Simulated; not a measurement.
Nudged elastic band run: BClFH4N

Input file:

```yaml
crystal:
  periodic: [false, false, false]
  atoms:
    - { symbol: B, position_ang: [0.014957, -0.19109, 0.243811] }
    - { symbol: Cl, position_ang: [0.216443, 0.808643, 1.808031] }
    - { symbol: H, position_ang: [0.937949, -0.058388, -0.520786] }
    - { symbol: F, position_ang: [-1.230031, -0.081048, -0.302666] }
    - { symbol: "N", position_ang: [0.066995, -1.754076, 0.777378] }
    - { symbol: H, position_ang: [-0.067135, -2.394212, 0.008656] }
    - { symbol: H, position_ang: [0.948937, -1.955882, 1.222287] }
    - { symbol: H, position_ang: [-0.668816, -1.902749, 1.452789] }
basis:
  gaussian: { orbitals: def2-SVP }
hamiltonian:
  xc: hf
neb:
  order_check: false
  images: 7
  f_tol: 0.05
  max_iterations: 60
  final_atoms:
    - { symbol: B, position_ang: [0.07234681, -0.65577258, -0.58072758] }
    - { symbol: Cl, position_ang: [-0.24354383, 0.12943993, 3.45526113] }
    - { symbol: H, position_ang: [0.99001902, 0.07761305, -0.80552868] }
    - { symbol: F, position_ang: [-1.09003965, -0.44226092, -1.17920034] }
    - { symbol: "N", position_ang: [0.18605083, -1.7246794, 0.31469863] }
    - { symbol: H, position_ang: [-0.5440022, -2.40016259, 0.4290535] }
    - { symbol: H, position_ang: [1.06453212, -2.00055833, 0.70240697] }
    - { symbol: H, position_ang: [-0.2160641, -0.51242115, 2.35353637] }
  initial_path:
    images:
      - { positions_ang: [[0.014957, -0.19109, 0.243811], [0.216443, 0.808643, 1.808031], [0.937949, -0.058388, -0.520786], [-1.230031, -0.081048, -0.302666], [0.066995, -1.754076, 0.777378], [-0.067135, -2.394212, 0.008656], [0.948937, -1.955882, 1.222287], [-0.668816, -1.902749, 1.452789]] }
      - { positions_ang: [[-0.0044088, -0.14804389, 0.17702648], [0.16234196, 0.61697124, 1.90226054], [0.94083972, -0.04023267, -0.55268156], [-1.22813885, -0.08379036, -0.38924295], [0.0794545, -1.7531406, 0.73380052], [-0.14500252, -2.43232371, 0.03380059], [0.89048897, -1.95344255, 1.28071337], [-0.476276, -1.73479945, 1.50382301]] }
      - { positions_ang: [[-0.02377459, -0.10499777, 0.11024196], [0.10824093, 0.42529948, 1.99649008], [0.94373045, -0.02207735, -0.58457713], [-1.2262467, -0.08653273, -0.4758199], [0.091914, -1.75220521, 0.69022305], [-0.22287004, -2.47043543, 0.05894518], [0.83204095, -1.9510031, 1.33913973], [-0.28373599, -1.5668499, 1.55485703]] }
      - { positions_ang: [[-0.04314039, -0.06195166, 0.04345744], [0.05413989, 0.23362772, 2.09071962], [0.94662117, -0.00392202, -0.61647269], [-1.22435455, -0.08927509, -0.56239686], [0.1043735, -1.75126981, 0.64664557], [-0.30073755, -2.50854714, 0.08408977], [0.77359292, -1.94856365, 1.3975661], [-0.09119599, -1.39890035, 1.60589104]] }
      - { positions_ang: [[-0.06250618, -0.01890555, -0.02332708], [3.885e-05, 0.04195596, 2.18494917], [0.9495119, 0.0142333, -0.64836826], [-1.2224624, -0.09201745, -0.64897381], [0.116833, -1.75033442, 0.6030681], [-0.37860507, -2.54665885, 0.10923437], [0.71514489, -1.94612419, 1.45599247], [0.10134401, -1.2309508, 1.65692505]] }
      - { positions_ang: [[-0.02879293, -0.17812231, -0.16267721], [-0.06085682, 0.06382695, 2.50252716], [0.95963868, 0.03007824, -0.68765836], [-1.18935671, -0.17957832, -0.78153044], [0.13413746, -1.74392066, 0.53097573], [-0.41995435, -2.51003479, 0.18918915], [0.8024917, -1.95973273, 1.26759609], [0.02199198, -1.05131838, 1.83107788]] }
      - { positions_ang: [[0.00492031, -0.33733907, -0.30202733], [-0.12175249, 0.08569795, 2.82010515], [0.96976546, 0.04592317, -0.72694847], [-1.15625103, -0.26713919, -0.91408707], [0.15144192, -1.73750691, 0.45888337], [-0.46130363, -2.47341072, 0.26914393], [0.88983851, -1.97334126, 1.07919972], [-0.05736004, -0.87168597, 2.00523071]] }
      - { positions_ang: [[0.03863356, -0.49655582, -0.44137746], [-0.18264816, 0.10756894, 3.13768314], [0.97989224, 0.06176811, -0.76623857], [-1.12314534, -0.35470005, -1.04664371], [0.16874638, -1.73109315, 0.386791], [-0.50265292, -2.43678666, 0.34909872], [0.97718531, -1.9869498, 0.89080334], [-0.13671207, -0.69205356, 2.17938354]] }
      - { positions_ang: [[0.07234681, -0.65577258, -0.58072758], [-0.24354383, 0.12943993, 3.45526113], [0.99001902, 0.07761305, -0.80552868], [-1.09003965, -0.44226092, -1.17920034], [0.18605083, -1.7246794, 0.31469863], [-0.5440022, -2.40016259, 0.4290535], [1.06453212, -2.00055833, 0.70240697], [-0.2160641, -0.51242115, 2.35353637]] }
```

Command:

```bash
$ dft run input.yaml --threads 1 --pin off --max-ram 2048MiB --backend cpu --events-out ev --progress --plain --runs-dir out
```

Output, in part (warnings, iteration lines, the closing report on the highest movable image, with atoms numbered from 0):

```
NEB end point (image 0): max|allowed force component| = 2.424e-2 eV/Å (the criterion of neb.relax_end_points is 1.000e-2)
NEB end point (image 8): max|allowed force component| = 1.507e-2 eV/Å (the criterion of neb.relax_end_points is 1.000e-2)
NEB iter   1: max|band force component| = 6.591e0 eV/Å  barrier→ = 6.2360 eV  barrier← = 5.8543 eV  Δτ_max = 0.1980 Å  (318 SCF iters)
NEB iter   2: max|band force component| = 3.514e0 eV/Å  barrier→ = 3.4556 eV  barrier← = 3.0739 eV  Δτ_max = 0.2000 Å  (224 SCF iters)
NEB iter   3: max|band force component| = 5.449e0 eV/Å  barrier→ = 2.2135 eV  barrier← = 1.8318 eV  Δτ_max = 0.1015 Å  (243 SCF iters)
NEB iter   4: max|band force component| = 1.361e0 eV/Å  barrier→ = 1.8061 eV  barrier← = 1.4244 eV  Δτ_max = 0.1963 Å  (244 SCF iters)
NEB iter   5: max|band force component| = 9.745e-1 eV/Å  barrier→ = 1.5758 eV  barrier← = 1.1941 eV  Δτ_max = 0.1210 Å  (245 SCF iters)
NEB iter   6: max|band force component| = 7.636e-1 eV/Å  barrier→ = 1.5042 eV  barrier← = 1.1225 eV  Δτ_max = 0.1057 Å  (251 SCF iters)
NEB iter   7: max|band force component| = 5.382e-1 eV/Å  barrier→ = 1.4802 eV  barrier← = 1.0984 eV  Δτ_max = 0.1910 Å  (245 SCF iters)
NEB iter   8: max|band force component| = 8.409e-1 eV/Å  barrier→ = 1.4734 eV  barrier← = 1.0917 eV  Δτ_max = 0.0969 Å  (245 SCF iters)
NEB iter   9: max|band force component| = 9.254e-1 eV/Å  barrier→ = 1.4062 eV  barrier← = 1.0245 eV  Δτ_max = 0.0487 Å  (247 SCF iters)
NEB iter  10: max|band force component| = 7.137e-1 eV/Å  barrier→ = 1.3241 eV  barrier← = 0.9424 eV  Δτ_max = 0.0486 Å  (253 SCF iters)
NEB iter  11: max|band force component| = 5.878e-1 eV/Å  barrier→ = 1.2597 eV  barrier← = 0.8780 eV  CI = image 4  Δτ_max = 0.0984 Å  (256 SCF iters)
NEB iter  12: max|band force component| = 6.378e-1 eV/Å  barrier→ = 1.3641 eV  barrier← = 0.9823 eV  CI = image 4  Δτ_max = 0.1438 Å  (252 SCF iters)
NEB iter  13: max|band force component| = 4.771e-1 eV/Å  barrier→ = 1.4089 eV  barrier← = 1.0272 eV  CI = image 4  Δτ_max = 0.0298 Å  (249 SCF iters)
NEB iter  14: max|band force component| = 3.106e-1 eV/Å  barrier→ = 1.4003 eV  barrier← = 1.0186 eV  CI = image 4  Δτ_max = 0.0521 Å  (256 SCF iters)
NEB iter  15: max|band force component| = 1.183e-1 eV/Å  barrier→ = 1.3990 eV  barrier← = 1.0173 eV  CI = image 4  Δτ_max = 0.0251 Å  (255 SCF iters)
NEB iter  16: max|band force component| = 2.862e-1 eV/Å  barrier→ = 1.3974 eV  barrier← = 1.0157 eV  CI = image 4  Δτ_max = 0.0126 Å  (234 SCF iters)
NEB iter  17: max|band force component| = 1.122e-1 eV/Å  barrier→ = 1.3969 eV  barrier← = 1.0152 eV  CI = image 4  Δτ_max = 0.0072 Å  (259 SCF iters)
NEB iter  18: max|band force component| = 2.028e-2 eV/Å  barrier→ = 1.3966 eV  barrier← = 1.0149 eV  CI = image 4  Δτ_max = 0.0000 Å  (549 SCF iters)
Total energy: -17420.45717783 eV, -640.1899932754 hartree
Atom 0 at     0.052229    -0.451842    -0.173330 Å, force    -0.001997    -0.006780    -0.009824 eV/Å
Atom 1 at    -0.279411     0.315784     2.513896 Å, force    -0.002808     0.006074     0.009390 eV/Å
Atom 2 at     1.031880     0.157160    -0.439767 Å, force     0.000376    -0.000459     0.000747 eV/Å
Atom 3 at    -1.103033    -0.221462    -0.724692 Å, force     0.004325    -0.001517     0.004122 eV/Å
Atom 4 at     0.134198    -1.699468     0.660983 Å, force    -0.000697     0.017003    -0.003691 eV/Å
Atom 5 at    -0.616219    -2.357482     0.519201 Å, force    -0.003448     0.000515     0.004863 eV/Å
Atom 6 at     1.028820    -2.160618     0.676632 Å, force     0.000185     0.001866     0.004567 eV/Å
Atom 7 at    -0.029166    -1.110874     1.656576 Å, force     0.004065    -0.016701    -0.010174 eV/Å
Dipole moment:     0.419794    -1.237564    -0.886695 e Å
```

It converged. A vibrational analysis at the climbing image gives one clearly imaginary mode, 791i cm⁻¹: a first-order saddle point. The orbitals stay closed-shell, which can raise the energy where a bond breaks towards radicals; this wasn't checked here.

Final band (atoms are numbered from 1 in the order of the input):

| image | path coordinate (Å) | energy (kJ/mol) | B1–Cl2 (Å) | N5–H8 (Å) | Cl2–H8 (Å) |
| --- | --- | --- | --- | --- | --- |
| 0 | 0.00 | 0.0 | 1.87 | 1.01 | 2.87 |
| 1 | 0.63 | 2.9 | 1.87 | 1.01 | 2.70 |
| 2 | 1.27 | 6.9 | 1.87 | 1.01 | 2.58 |
| 3 | 1.90 | 74.1 | 2.20 | 1.02 | 1.99 |
| 4 | 2.53 | 134.8 | 2.81 | 1.17 | 1.68 |
| 5 | 3.00 | 70.1 | 3.02 | 1.73 | 1.32 |
| 6 | 3.48 | 42.1 | 3.42 | 2.15 | 1.28 |
| 7 | 3.95 | 37.2 | 3.84 | 2.39 | 1.28 |
| 8 | 4.42 | 36.8 | 4.12 | 2.41 | 1.28 |

Time of the run: 2.6 min on 1 thread of Arm Neoverse V1, on a shared host, peak memory 0.14 GiB.
